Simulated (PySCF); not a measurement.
PySCF job for CH₆ClFSi₂, SMILES C[Si@@](F)([SiH3])Cl, r2SCAN/def2-TZVP. The structure is a stationary point at B3LYP-D3(BJ)/def2-SVP. The structure was generated by enumeration; whether it is a known compound was not checked.

```python
import numpy as np
from pyscf import gto, scf, dft, lo
from pyscf.data import radii
from pyscf.prop.polarizability import rks as pol

mol = gto.M(
    atom='''
    C    -1.72647749   -0.99807212    0.76316319
    Si   -0.24440223    0.03735549    0.31463310
    F    -0.01288073    1.13854476    1.49732774
    Si    1.76276427   -1.12000084   -0.02855338
    Cl   -0.66141735    1.09690813   -1.42899210
    H    -2.61469559   -0.35797831    0.88619452
    H    -1.54907565   -1.53785793    1.70727978
    H    -1.93637443   -1.73444643   -0.02845478
    H     2.84311577   -0.15769885   -0.38467918
    H     2.14962549   -1.87348891    1.20071005
    H     1.56922234   -2.08740297   -1.14822977
    ''',
    basis='def2-TZVP',
    charge=0,
    spin=0,
    max_memory=1600,
    verbose=4,
)
mf = dft.RKS(mol, xc='r2scan').density_fit(auxbasis='def2-universal-jkfit')
mf.grids.level = 4
mf.conv_tol = 1e-10
mf.max_cycle = 100
mf.kernel()
mf.analyze()

# [left out here: the lines that compute and print the populations, bond orders and multipoles]
```

Output:

```
[...]
MO #144 energy= 2.25528925570461   occ= 0
MO #145 energy= 2.28278653803358   occ= 0
MO #146 energy= 2.30753190454346   occ= 0
MO #147 energy= 2.32360288212859   occ= 0
MO #148 energy= 2.34181958824312   occ= 0
MO #149 energy= 2.34983416651822   occ= 0
MO #150 energy= 2.36643547791779   occ= 0
MO #151 energy= 2.36922173000979   occ= 0
MO #152 energy= 2.39296255200388   occ= 0
MO #153 energy= 2.39782812506424   occ= 0
MO #154 energy= 2.42655260417785   occ= 0
MO #155 energy= 2.48705429847277   occ= 0
MO #156 energy= 2.55344852512854   occ= 0
MO #157 energy= 2.5708824432622    occ= 0
MO #158 energy= 2.5978493790821    occ= 0
MO #159 energy= 2.61598881320095   occ= 0
MO #160 energy= 2.63891006501651   occ= 0
MO #161 energy= 2.65916498193617   occ= 0
MO #162 energy= 2.67711596837289   occ= 0
MO #163 energy= 2.76098597105386   occ= 0
MO #164 energy= 2.88568894161923   occ= 0
MO #165 energy= 2.91148963323632   occ= 0
MO #166 energy= 2.9153893772167    occ= 0
MO #167 energy= 2.96715005389277   occ= 0
MO #168 energy= 3.18294859527687   occ= 0
MO #169 energy= 3.19459583444577   occ= 0
MO #170 energy= 3.29509852497284   occ= 0
MO #171 energy= 3.33935139257723   occ= 0
MO #172 energy= 3.38067962130842   occ= 0
MO #173 energy= 3.3870756948642    occ= 0
MO #174 energy= 3.41116814757313   occ= 0
MO #175 energy= 3.44567809325436   occ= 0
MO #176 energy= 3.61300323354709   occ= 0
MO #177 energy= 3.63418604744108   occ= 0
MO #178 energy= 3.65037112299229   occ= 0
MO #179 energy= 3.77477506960917   occ= 0
MO #180 energy= 4.09317741334696   occ= 0
MO #181 energy= 4.30596272834407   occ= 0
MO #182 energy= 4.31022227093213   occ= 0
MO #183 energy= 4.4719222143471    occ= 0
MO #184 energy= 6.18866597079845   occ= 0
MO #185 energy= 6.19315333948794   occ= 0
MO #186 energy= 6.24602923008441   occ= 0
MO #187 energy= 6.28034840122784   occ= 0
MO #188 energy= 6.35856536614333   occ= 0
MO #189 energy= 6.44480243846098   occ= 0
MO #190 energy= 6.96751639712044   occ= 0
MO #191 energy= 6.96777909807706   occ= 0
MO #192 energy= 6.98626820161533   occ= 0
MO #193 energy= 6.99093450151491   occ= 0
MO #194 energy= 7.03005273046635   occ= 0
MO #195 energy= 7.04321823515131   occ= 0
MO #196 energy= 7.28506201621616   occ= 0
MO #197 energy= 8.39982442560337   occ= 0
MO #198 energy= 8.4153383997158    occ= 0
MO #199 energy= 8.65507725900563   occ= 0
MO #200 energy= 8.67563156522056   occ= 0
MO #201 energy= 8.81514704100594   occ= 0
MO #202 energy= 10.6006471403377   occ= 0
MO #203 energy= 10.7945163599042   occ= 0
MO #204 energy= 10.817081145312    occ= 0
MO #205 energy= 10.907378897443    occ= 0
MO #206 energy= 11.5047408119536   occ= 0
MO #207 energy= 22.1793649951479   occ= 0
MO #208 energy= 25.0415426864338   occ= 0
MO #209 energy= 57.0036245914901   occ= 0
 ** Mulliken pop on meta-lowdin orthogonal AOs  **
 ** Mulliken pop  **
pop of  0 C 1s            1.99990
pop of  0 C 2s            1.09665
pop of  0 C 3s            0.00180
pop of  0 C 4s            0.00281
pop of  0 C 5s            0.00018
pop of  0 C 2px           1.19713
pop of  0 C 2py           1.16923
pop of  0 C 2pz           1.14228
pop of  0 C 3px           0.00215
pop of  0 C 3py           0.00157
pop of  0 C 3pz           0.00225
pop of  0 C 4px           0.00077
pop of  0 C 4py           0.00079
pop of  0 C 4pz           0.00050
pop of  0 C 3dxy          0.00125
pop of  0 C 3dyz          0.00110
pop of  0 C 3dz^2         0.00116
pop of  0 C 3dxz          0.00082
pop of  0 C 3dx2-y2       0.00050
pop of  0 C 4dxy          0.00030
pop of  0 C 4dyz          0.00039
pop of  0 C 4dz^2         0.00022
pop of  0 C 4dxz          0.00029
pop of  0 C 4dx2-y2       0.00051
pop of  0 C 4f-3          0.00076
pop of  0 C 4f-2          0.00042
pop of  0 C 4f-1          0.00110
pop of  0 C 4f+0          0.00011
pop of  0 C 4f+1          0.00006
pop of  0 C 4f+2          0.00004
pop of  0 C 4f+3          0.00005
pop of  1 Si 1s           1.99998
pop of  1 Si 2s           1.99977
pop of  1 Si 3s           0.99261
pop of  1 Si 4s           0.00575
pop of  1 Si 5s           0.00029
pop of  1 Si 2px          1.99991
pop of  1 Si 2py          1.99990
pop of  1 Si 2pz          1.99990
pop of  1 Si 3px          0.80611
pop of  1 Si 3py          0.57101
pop of  1 Si 3pz          0.49076
pop of  1 Si 4px          0.00995
pop of  1 Si 4py          0.01084
pop of  1 Si 4pz          0.01192
pop of  1 Si 5px          0.00066
pop of  1 Si 5py          0.00118
pop of  1 Si 5pz          0.00126
pop of  1 Si 6px          0.00006
pop of  1 Si 6py          0.00008
pop of  1 Si 6pz          0.00006
pop of  1 Si 3dxy         0.01584
pop of  1 Si 3dyz         0.00942
pop of  1 Si 3dz^2        0.01629
pop of  1 Si 3dxz         0.01037
pop of  1 Si 3dx2-y2      0.00609
pop of  1 Si 4dxy         0.00259
pop of  1 Si 4dyz         0.00449
pop of  1 Si 4dz^2        0.00278
pop of  1 Si 4dxz         0.00201
pop of  1 Si 4dx2-y2      0.00229
pop of  1 Si 4f-3         0.00091
pop of  1 Si 4f-2         0.00122
pop of  1 Si 4f-1         0.00160
pop of  1 Si 4f+0         0.00100
pop of  1 Si 4f+1         0.00038
pop of  1 Si 4f+2         0.00037
pop of  1 Si 4f+3         0.00043
pop of  2 F 1s            1.99996
pop of  2 F 2s            1.85338
pop of  2 F 3s            0.00189
pop of  2 F 4s            0.00048
pop of  2 F 5s            0.00005
pop of  2 F 2px           1.92811
pop of  2 F 2py           1.85654
pop of  2 F 2pz           1.84144
pop of  2 F 3px           0.00348
pop of  2 F 3py           0.00147
pop of  2 F 3pz           0.00119
pop of  2 F 4px           0.00032
pop of  2 F 4py           0.00073
pop of  2 F 4pz           0.00086
pop of  2 F 3dxy          0.00091
pop of  2 F 3dyz          0.00315
pop of  2 F 3dz^2         0.00169
pop of  2 F 3dxz          0.00102
pop of  2 F 3dx2-y2       0.00118
pop of  2 F 4dxy          0.00015
pop of  2 F 4dyz          0.00059
pop of  2 F 4dz^2         0.00028
pop of  2 F 4dxz          0.00018
pop of  2 F 4dx2-y2       0.00022
pop of  2 F 4f-3          0.00002
pop of  2 F 4f-2          0.00004
pop of  2 F 4f-1          0.00009
pop of  2 F 4f+0          0.00003
pop of  2 F 4f+1          0.00001
pop of  2 F 4f+2          0.00007
pop of  2 F 4f+3          0.00001
pop of  3 Si 1s           1.99998
pop of  3 Si 2s           1.99976
pop of  3 Si 3s           1.12586
pop of  3 Si 4s           0.00268
pop of  3 Si 5s           0.00018
pop of  3 Si 2px          1.99989
pop of  3 Si 2py          1.99989
pop of  3 Si 2pz          1.99989
pop of  3 Si 3px          0.90651
pop of  3 Si 3py          0.87102
pop of  3 Si 3pz          0.86113
pop of  3 Si 4px          0.00819
pop of  3 Si 4py          0.00923
pop of  3 Si 4pz          0.00902
pop of  3 Si 5px          0.00024
pop of  3 Si 5py          0.00018
pop of  3 Si 5pz          0.00025
pop of  3 Si 6px          0.00002
pop of  3 Si 6py          0.00002
pop of  3 Si 6pz          0.00003
pop of  3 Si 3dxy         0.00798
pop of  3 Si 3dyz         0.00720
pop of  3 Si 3dz^2        0.00612
pop of  3 Si 3dxz         0.00248
pop of  3 Si 3dx2-y2      0.00295
pop of  3 Si 4dxy         0.00159
pop of  3 Si 4dyz         0.00209
pop of  3 Si 4dz^2        0.00080
pop of  3 Si 4dxz         0.00093
pop of  3 Si 4dx2-y2      0.00083
pop of  3 Si 4f-3         0.00096
pop of  3 Si 4f-2         0.00063
pop of  3 Si 4f-1         0.00112
pop of  3 Si 4f+0         0.00014
pop of  3 Si 4f+1         0.00024
pop of  3 Si 4f+2         0.00019
pop of  3 Si 4f+3         0.00025
pop of  4 Cl 1s           1.99999
pop of  4 Cl 2s           1.99978
pop of  4 Cl 3s           1.86529
pop of  4 Cl 4s           0.00128
pop of  4 Cl 5s           0.00017
pop of  4 Cl 2px          1.99994
pop of  4 Cl 2py          1.99994
pop of  4 Cl 2pz          1.99993
pop of  4 Cl 3px          1.91642
pop of  4 Cl 3py          1.82277
pop of  4 Cl 3pz          1.67122
pop of  4 Cl 4px          0.00230
pop of  4 Cl 4py          0.00142
pop of  4 Cl 4pz          0.00192
pop of  4 Cl 5px          0.00019
pop of  4 Cl 5py          0.00026
pop of  4 Cl 5pz          0.00047
pop of  4 Cl 6px          0.00016
pop of  4 Cl 6py          0.00009
pop of  4 Cl 6pz          0.00017
pop of  4 Cl 3dxy         0.00170
pop of  4 Cl 3dyz         0.00724
pop of  4 Cl 3dz^2        0.00583
pop of  4 Cl 3dxz         0.00301
pop of  4 Cl 3dx2-y2      0.00149
pop of  4 Cl 4dxy         0.00016
pop of  4 Cl 4dyz         0.00045
pop of  4 Cl 4dz^2        0.00040
pop of  4 Cl 4dxz         0.00033
pop of  4 Cl 4dx2-y2      0.00017
pop of  4 Cl 4f-3         0.00004
pop of  4 Cl 4f-2         0.00024
pop of  4 Cl 4f-1         0.00060
pop of  4 Cl 4f+0         0.00028
pop of  4 Cl 4f+1         0.00020
pop of  4 Cl 4f+2         0.00024
pop of  4 Cl 4f+3         0.00004
pop of  5 H 1s            0.84571
pop of  5 H 2s            0.00467
pop of  5 H 3s            0.00233
pop of  5 H 2px           0.00046
pop of  5 H 2py           0.00023
pop of  5 H 2pz           0.00005
pop of  6 H 1s            0.85001
pop of  6 H 2s            0.00388
pop of  6 H 3s            0.00220
pop of  6 H 2px           0.00013
pop of  6 H 2py           0.00021
pop of  6 H 2pz           0.00047
pop of  7 H 1s            0.84777
pop of  7 H 2s            0.00386
pop of  7 H 3s            0.00224
pop of  7 H 2px           0.00016
pop of  7 H 2py           0.00033
pop of  7 H 2pz           0.00034
pop of  8 H 1s            1.05054
pop of  8 H 2s            0.00384
pop of  8 H 3s            0.00035
pop of  8 H 2px           0.00180
pop of  8 H 2py           0.00142
pop of  8 H 2pz           0.00021
pop of  9 H 1s            1.06041
pop of  9 H 2s            0.00333
pop of  9 H 3s            0.00049
pop of  9 H 2px           0.00027
pop of  9 H 2py           0.00088
pop of  9 H 2pz           0.00231
pop of  10 H 1s           1.05850
pop of  10 H 2s           0.00337
pop of  10 H 3s           0.00049
pop of  10 H 2px          0.00006
pop of  10 H 2py          0.00144
pop of  10 H 2pz          0.00196
 [note: PySCF takes these on meta-Lowdin orbitals]
 ** Mulliken atomic charges  **
charge of    0C =     -0.62707
charge of    1Si =      1.01992
charge of    2F =     -0.49952
charge of    3Si =      0.16951
charge of    4Cl =     -0.30613
charge of    5H =      0.14655
charge of    6H =      0.14309
charge of    7H =      0.14531
charge of    8H =     -0.05815
charge of    9H =     -0.06768
charge of   10H =     -0.06582
Dipole moment(X, Y, Z, Debye): -0.47813, -2.04559,  0.34557
Mulliken charges [-0.4691  0.6449 -0.3247  0.0481 -0.2566  0.1432  0.137   0.1382 -0.0138
 -0.0252 -0.0218] spin [0. 0. 0. 0. 0. 0. 0. 0. 0. 0. 0.]
lowdin charges [-0.4483 -0.2393 -0.0075  0.1467  0.2207  0.1396  0.137   0.1381 -0.0263
 -0.0321 -0.0287] spin [0. 0. 0. 0. 0. 0. 0. 0. 0. 0. 0.]
meta_lowdin charges [-0.6271  1.0199 -0.4995  0.1695 -0.3061  0.1466  0.1431  0.1453 -0.0581
 -0.0677 -0.0658] spin [0. 0. 0. 0. 0. 0. 0. 0. 0. 0. 0.]
IAO charges [-0.7672  1.1323 -0.5329  0.2534 -0.3279  0.1754  0.1715  0.1738 -0.0858
 -0.097  -0.0955] spin [0. 0. 0. 0. 0. 0. 0. 0. 0. 0. 0.]
bond order C1-Si2: Mayer 0.992, Wiberg (Lowdin) 1.236
bond order Si2-F3: Mayer 1.076, Wiberg (Lowdin) 1.665
bond order Si2-Si4: Mayer 0.937, Wiberg (Lowdin) 1.083
bond order Si2-Cl5: Mayer 1.122, Wiberg (Lowdin) 1.768
bond order C1-H6: Mayer 0.940, Wiberg (Lowdin) 0.890
bond order Si2-H6: Mayer 0.028, Wiberg (Lowdin) 0.101
bond order C1-H7: Mayer 0.939, Wiberg (Lowdin) 0.893
bond order C1-H8: Mayer 0.938, Wiberg (Lowdin) 0.894
bond order Si4-H9: Mayer 0.942, Wiberg (Lowdin) 0.956
bond order Si4-H10: Mayer 0.933, Wiberg (Lowdin) 0.956
bond order Si4-H11: Mayer 0.933, Wiberg (Lowdin) 0.955
dipole / D [-0.4781 -2.0456  0.3456] traceless quadrupole (Buckingham) / D A [[ 3.5764  1.5717 -1.837 ]
 [ 1.5717 -1.0337 -2.023 ]
 [-1.837  -2.023  -2.5428]]
ESP charges [-0.697   0.5746 -0.2579 -0.0043 -0.185   0.209   0.2073  0.1844 -0.0099
 -0.0034 -0.0179]
Isotropic polarizability 78.1265787883
Polarizability anisotropy 10.9579320347
```

The calculation finished and met its thresholds. Polarizabilities are in bohr³. The anisotropy that PySCF prints here is formed from the diagonal elements of the tensor alone (85.42, 74.80, 74.16), so it depends on how the molecule is oriented. The rotationally invariant anisotropy also includes the off-diagonal elements (xy −5.92, xz −0.50, yz −7.55) and is considerably larger.
